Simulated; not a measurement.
## Nudged elastic band run: B₂H₆OSi

The input (input.yaml):

```yaml
crystal:
  periodic: [false, false, false]
  atoms:
    - { symbol: B, position_ang: [-1.544664, 1.384523, 0.633067] }
    - { symbol: O, position_ang: [-1.110335, 0.196476, 0.177428] }
    - { symbol: Si, position_ang: [0.229827, -0.26691, -0.744644] }
    - { symbol: B, position_ang: [1.485258, -1.452307, 0.275104] }
    - { symbol: H, position_ang: [-2.560569, 1.404838, 1.292794] }
    - { symbol: H, position_ang: [-0.924509, 2.402526, 0.384153] }
    - { symbol: H, position_ang: [-0.305915, -0.989154, -1.939041] }
    - { symbol: H, position_ang: [0.948864, 0.962322, -1.217381] }
    - { symbol: H, position_ang: [2.458745, -1.889135, -0.293882] }
    - { symbol: H, position_ang: [1.323298, -1.753178, 1.432412] }
basis:
  gaussian: { orbitals: def2-SVP }
hamiltonian:
  xc: pbe0
  dispersion: d4
neb:
  order_check: false
  images: 7
  f_tol: 0.05
  max_iterations: 60
  initial_path: idpp
  final_atoms:
    - { symbol: B, position_ang: [-1.67635971, 1.24594521, 0.58091608] }
    - { symbol: O, position_ang: [-0.36390251, 0.97674306, 0.46790498] }
    - { symbol: Si, position_ang: [0.52863388, 0.04589957, -0.62746587] }
    - { symbol: B, position_ang: [1.42333292, -1.51799286, 0.250784] }
    - { symbol: H, position_ang: [-2.03868577, 1.95246346, 1.49636254] }
    - { symbol: H, position_ang: [-2.46890157, 0.78563091, -0.22150075] }
    - { symbol: H, position_ang: [-0.38296503, -0.42370109, -1.72253026] }
    - { symbol: H, position_ang: [1.55565992, 0.95587316, -1.22211539] }
    - { symbol: H, position_ang: [2.11544503, -2.24267341, -0.42610625] }
    - { symbol: H, position_ang: [1.30774285, -1.778187, 1.42376093] }
```

Run as:

```bash
$ dft run input.yaml --threads 1 --pin off --max-ram 2048MiB --backend cpu --events-out ev --progress --plain --runs-dir out
```

Output, in part (warnings, iteration lines, the closing report on the highest movable image, with atoms numbered from 0):

```
NEB end point (image 0): max|allowed force component| = 1.275e-2 eV/Å (the criterion of neb.relax_end_points is 1.000e-2)
NEB end point (image 8): max|allowed force component| = 1.095e-2 eV/Å (the criterion of neb.relax_end_points is 1.000e-2)
NEB iter   1: max|band force component| = 6.599e-1 eV/Å  barrier→ = 0.1324 eV  barrier← = 0.1325 eV  Δτ_max = 0.1230 Å  (213 SCF iters)
NEB iter   2: max|band force component| = 3.878e-1 eV/Å  barrier→ = 0.0414 eV  barrier← = 0.0414 eV  CI = image 4  Δτ_max = 0.0455 Å  (202 SCF iters)
NEB iter   3: max|band force component| = 3.604e-1 eV/Å  barrier→ = 0.0351 eV  barrier← = 0.0351 eV  CI = image 4  Δτ_max = 0.0249 Å  (204 SCF iters)
NEB iter   4: max|band force component| = 1.171e-1 eV/Å  barrier→ = 0.0336 eV  barrier← = 0.0336 eV  CI = image 4  Δτ_max = 0.0250 Å  (194 SCF iters)
NEB iter   5: max|band force component| = 8.067e-2 eV/Å  barrier→ = 0.0314 eV  barrier← = 0.0314 eV  CI = image 4  Δτ_max = 0.0540 Å  (163 SCF iters)
NEB iter   6: max|band force component| = 7.600e-2 eV/Å  barrier→ = 0.0293 eV  barrier← = 0.0294 eV  CI = image 4  Δτ_max = 0.0346 Å  (202 SCF iters)
NEB iter   7: max|band force component| = 3.024e-2 eV/Å  barrier→ = 0.0277 eV  barrier← = 0.0278 eV  CI = image 4  Δτ_max = 0.0000 Å  (372 SCF iters)
Total energy: -11362.66671443 eV, -417.5702998632 hartree
Atom 0 at    -1.645143     1.448476     0.456649 Å, force     0.005750    -0.004243    -0.003697 eV/Å
Atom 1 at    -0.774380     0.425085     0.531394 Å, force    -0.006527    -0.006795     0.018389 eV/Å
Atom 2 at     0.457168    -0.104800    -0.502860 Å, force     0.001656     0.005480    -0.008543 eV/Å
Atom 3 at     1.378653    -1.716753     0.248505 Å, force     0.001536    -0.002733     0.000992 eV/Å
Atom 4 at    -2.432909     1.588352     1.366839 Å, force    -0.006705     0.008676    -0.001855 eV/Å
Atom 5 at    -1.636625     2.205638    -0.497204 Å, force     0.006656    -0.003442    -0.003940 eV/Å
Atom 6 at    -0.142066    -0.423378    -1.838844 Å, force    -0.002198     0.000717     0.000649 eV/Å
Atom 7 at     1.438799     1.011586    -0.692232 Å, force    -0.001412     0.001473     0.000663 eV/Å
Atom 8 at     2.282688    -2.219985    -0.377117 Å, force    -0.001043     0.004199    -0.003013 eV/Å
Atom 9 at     1.073814    -2.214222     1.304879 Å, force     0.002287    -0.003333     0.000355 eV/Å
Dipole moment:     0.249921    -0.172447    -0.128966 e Å
```

The forces met the threshold. A vibrational analysis at the climbing image gives one clearly imaginary mode, 74i cm⁻¹: a first-order saddle point.

Final band (atoms are numbered from 1 in the order of the input):

```tsv
image	path coordinate (Å)	energy (kcal/mol)	dihedral B1–O2–Si3–H8 (°)
0	0.00	0.0	-7
1	0.44	0.1	10
2	0.88	0.3	27
3	1.32	0.5	43
4	1.76	0.6	58
5	2.19	0.5	74
6	2.63	0.3	90
7	3.07	0.1	107
8	3.51	0.0	124
```

Time of the run: 4.8 min on 1 thread of AMD EPYC (Zen 3), on a shared host, peak memory 0.18 GiB.
